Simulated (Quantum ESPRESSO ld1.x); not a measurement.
Species: Fm IV. Configuration: [Hg] 5f11 6p5.75 7p0.25 (fractional occupations, a model configuration).

Calculated with ld1.x of Quantum ESPRESSO 7.5: scalar-relativistic Kohn-Sham, LDA (Slater exchange, Perdew-Zunger correlation), spin-polarised, spherical densities, point nucleus; open shells are filled with parallel spins first.

Energy parts (eV):
| part | energy |
|---|---|
| total | -944639.4 |
| kinetic | 1160583.6 |
| electron-nucleus | -2434911.3 |
| Hartree | 344201.1 |
| exchange-correlation | -14512.8 |

Orbitals (lengths in bohr, moments of r in powers of bohr; r(max) is where P^2 peaks; r(90%) holds 90 % of the orbital's charge):
1s up: occ. 1; eigenvalue (eV) -142922; <r^2> 0.0002040; r(90%) 0.0224; r(max) 0.006893
1s down: occ. 1; eigenvalue (eV) -142922; <r^2> 0.0002040; r(90%) 0.0224; r(max) 0.006893
2s up: occ. 1; eigenvalue (eV) -27642.6; <r^2> 0.003016; r(90%) 0.0788; r(max) 0.04217
2s down: occ. 1; eigenvalue (eV) -27642.6; <r^2> 0.003016; r(90%) 0.0788; r(max) 0.04217
2p up: occ. 3; eigenvalue (eV) -22171.9; <r^2> 0.002846; r(90%) 0.0789; r(max) 0.03709
2p down: occ. 3; eigenvalue (eV) -22171.9; <r^2> 0.002846; r(90%) 0.0789; r(max) 0.03709
3s up: occ. 1; eigenvalue (eV) -7182.56; <r^2> 0.01939; r(90%) 0.191; r(max) 0.1202
3s down: occ. 1; eigenvalue (eV) -7182.12; <r^2> 0.01939; r(90%) 0.191; r(max) 0.1202
3p up: occ. 3; eigenvalue (eV) -5694.93; <r^2> 0.02163; r(90%) 0.204; r(max) 0.1254
3p down: occ. 3; eigenvalue (eV) -5694.47; <r^2> 0.02163; r(90%) 0.204; r(max) 0.1254
3d up: occ. 5; eigenvalue (eV) -4579.29; <r^2> 0.01815; r(90%) 0.193; r(max) 0.1029
3d down: occ. 5; eigenvalue (eV) -4578.91; <r^2> 0.01815; r(90%) 0.193; r(max) 0.1029
4s up: occ. 1; eigenvalue (eV) -1937.84; <r^2> 0.08794; r(90%) 0.399; r(max) 0.2666
4s down: occ. 1; eigenvalue (eV) -1937.51; <r^2> 0.08794; r(90%) 0.399; r(max) 0.2666
4p up: occ. 3; eigenvalue (eV) -1454.36; <r^2> 0.1056; r(90%) 0.440; r(max) 0.2896
4p down: occ. 3; eigenvalue (eV) -1454.05; <r^2> 0.1055; r(90%) 0.440; r(max) 0.2896
4d up: occ. 5; eigenvalue (eV) -1029.69; <r^2> 0.1141; r(90%) 0.465; r(max) 0.2921
4d down: occ. 5; eigenvalue (eV) -1029.35; <r^2> 0.1140; r(90%) 0.465; r(max) 0.2921
4f up: occ. 7; eigenvalue (eV) -599.915; <r^2> 0.1078; r(90%) 0.468; r(max) 0.2494
4f down: occ. 7; eigenvalue (eV) -599.453; <r^2> 0.1078; r(90%) 0.467; r(max) 0.2494
5s up: occ. 1; eigenvalue (eV) -470.962; <r^2> 0.3578; r(90%) 0.797; r(max) 0.5420
5s down: occ. 1; eigenvalue (eV) -469.645; <r^2> 0.3572; r(90%) 0.796; r(max) 0.5417
5p up: occ. 3; eigenvalue (eV) -315.580; <r^2> 0.4640; r(90%) 0.913; r(max) 0.6082
5p down: occ. 3; eigenvalue (eV) -313.976; <r^2> 0.4632; r(90%) 0.912; r(max) 0.6078
5d up: occ. 5; eigenvalue (eV) -169.938; <r^2> 0.6253; r(90%) 1.08; r(max) 0.6780
5d down: occ. 5; eigenvalue (eV) -168.136; <r^2> 0.6245; r(90%) 1.08; r(max) 0.6773
5f up: occ. 7; eigenvalue (eV) -37.4827; <r^2> 1.337; r(90%) 1.66; r(max) 0.8203
5f down: occ. 4; eigenvalue (eV) -35.7289; <r^2> 1.364; r(90%) 1.69; r(max) 0.8200
6s up: occ. 1; eigenvalue (eV) -92.2463; <r^2> 1.694; r(90%) 1.75; r(max) 1.131
6s down: occ. 1; eigenvalue (eV) -90.6385; <r^2> 1.706; r(90%) 1.76; r(max) 1.132
6p up: occ. 3; eigenvalue (eV) -55.3531; <r^2> 2.656; r(90%) 2.21; r(max) 1.371
6p down: occ. 2.75; eigenvalue (eV) -54.1475; <r^2> 2.692; r(90%) 2.23; r(max) 1.377
7p up: occ. 0.25; eigenvalue (eV) -18.2541; <r^2> 14.90; r(90%) 5.17; r(max) 3.394
7p down: occ. 0; eigenvalue (eV) -17.7311; <r^2> 15.15; r(90%) 5.23; r(max) 3.409

The highest occupied level is 7p up at -18.254 eV. The density falls to 0.001 e/bohr^3 at r = 3.55 bohr. Spin moment in Bohr magnetons: 3.5. Summed over all electrons, <r^2> = 50.88 bohr^2, which gives a Langevin (diamagnetic) susceptibility term of -40.3 x 10^-6 cm^3/mol.

Cost: the run behind this took 1.2 s (wall time) on one thread (processor not recorded).
